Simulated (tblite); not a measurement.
Input of a run (GFN2-xTB geometry optimisation, gas phase (tblite 0.8.0)), started from a force field or distance geometry:
```
{"job": {"kind": "relax", "xc": "GFN2-xTB", "basis": "xTB"}, "charge": 0, "multiplicity": 1}
C     -1.143200     0.394200    -1.858300
Si    -0.896000    -0.281500    -0.158800
C     -1.749100     0.744400     1.131700
N      0.846500    -0.386900     0.208200
C      1.477600    -1.580700     0.491700
P      3.269400    -1.413700     0.826900
C      2.881500     0.358000     0.538000
N      1.631500     0.726800     0.247800
H     -0.651500    -0.228900    -2.607300
H     -2.221500     0.435100    -2.099100
H     -0.752900     1.409600    -1.944000
H     -1.479800    -1.660800    -0.105000
H     -1.624200     0.332600     2.140500
H     -2.829200     0.791900     0.927200
H     -1.377900     1.781500     1.135200
H      0.967000    -2.532500     0.505300
H      3.644800     1.123000     0.610100
```

Output (eV, eV/Å):
```
step      E/eV     max force
  0    -631.73353    4.249
  1    -632.11561    1.721
  2    -632.18638    0.763
  3    -632.20003    0.296
  4    -632.20866    0.277
  5    -632.21996    0.370
  6    -632.23094    0.353
  7    -632.24070    0.283
  8    -632.24606    0.196
  9    -632.24971    0.218
 10    -632.25278    0.163
 11    -632.25511    0.111
 12    -632.25658    0.081
 13    -632.25762    0.083
 14    -632.25874    0.102
 15    -632.26015    0.130
 16    -632.26171    0.144
 17    -632.26321    0.118
 18    -632.26459    0.116
 19    -632.26601    0.136
 20    -632.26757    0.133
 21    -632.26919    0.105
 22    -632.27087    0.088
 23    -632.27280    0.140
 24    -632.27511    0.190
 25    -632.27750    0.181
 26    -632.27937    0.108
 27    -632.28047    0.066
 28    -632.28117    0.064
 29    -632.28169    0.048
 30    -632.28203    0.037
 31    -632.28224    0.029
 32    -632.28240    0.036
 33    -632.28256    0.035
 34    -632.28272    0.039
 35    -632.28284    0.030
 36    -632.28294    0.028
 37    -632.28303    0.032
 38    -632.28312    0.033
 39    -632.28321    0.037
 40    -632.28328    0.027
 41    -632.28334    0.022
 42    -632.28338    0.016
 43    -632.28343    0.023
 44    -632.28349    0.026
 45    -632.28355    0.024
 46    -632.28360    0.017
 47    -632.28362    0.012
 48    -632.28364    0.011
 49    -632.28366    0.016
 50    -632.28369    0.021
 51    -632.28374    0.017
 52    -632.28378    0.016
 53    -632.28384    0.019
 54    -632.28391    0.033
 55    -632.28402    0.042
 56    -632.28414    0.033
 57    -632.28425    0.021
 58    -632.28433    0.020
 59    -632.28440    0.027
 60    -632.28445    0.024
 61    -632.28448    0.010
 62    -632.28449    0.008
```

Question: Summarise the run.

Answer: The energy falls by 12.7 kcal/mol over 62 L-BFGS steps, the largest force on an atom goes from 4.25 to 0.008 eV/Å, and the atoms move by 0.159 Å rms after alignment. The bond that changes most is C5–P6 (ends: aromatic CH next to a ring nitrogen; phosphorus bonded to 2 C), which shortens by 0.113 Å. Bonds longer at the end by more than 0.005 Å: 2 of 17; shorter: 13. Among the angles that change most is Si2–N4–C5, from 122.7° to 130.2°. The energy never rose by more than 1e-5 eV on the way. The first step brought 69 % of the lowering.

Question: What are the final bond lengths?

Answer: C1–Si2 1.895 Å, Si2–C3 1.895 Å, Si2–N4 1.777 Å, N4–C5 1.346 Å, C5–P6 1.717 Å, P6–C7 1.764 Å, C7–N8 1.302 Å, N4–N8 1.328 Å, C1–H9 1.087 Å, C1–H10 1.085 Å, C1–H11 1.087 Å, Si2–H12 1.469 Å, C3–H13 1.087 Å, C3–H14 1.085 Å, C3–H15 1.087 Å, C5–H16 1.075 Å, C7–H17 1.076 Å. Numbering counts from 1 in the input's order; the species is `n1n([SiH](C)C)cpc1`.

The run took 0.49 s on Intel Xeon Platinum 8488C, one thread, no GPU, shared host with 96 logical CPUs at a one-minute load of 13.

Its GFN2-xTB frequencies are all real (lowest 16 cm⁻¹). One conformer, not necessarily the lowest. 2 starts were optimised and ended at 0.00 and 0.46 kcal/mol (GFN2-xTB); the lowest of these is shown.

Shape of the structure used: `[CH3:1][SiH:2]([CH3:3])[n:4]1[cH:5][p:6][cH:7][n:8]1`: C1–Si2–N4–C5 -120°.

These are computed values.
